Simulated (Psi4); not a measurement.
CaF (SMILES [F][Ca+]), charge +1, singlet, at a GFN2-xTB geometry (such geometries of metal compounds can be far from the true shape).

Psi4 was given this input:
```
memory 2 GB

molecule {
1 1
  Ca   -0.00000000   -0.00000000   -0.61305209
  F     0.00000000    0.00000000    1.36233797
}

set basis 6-31g**
set scf_type pk
set puream true
set d_convergence 1e-8
set dft_radial_points 99
set dft_spherical_points 590

energy('wb97m-v')
print_variables()
```

### Question
What is the computed total energy (WB97M-V/6-31G** run with Psi4)?

### Answer
-777.1262 Eh

### Question
What is the computed number of basis functions (WB97M-V/6-31G**)?

### Answer
36

### Question
Predict the nuclear repulsion energy from WB97M-V/6-31G**.

### Answer
48.2193 Eh
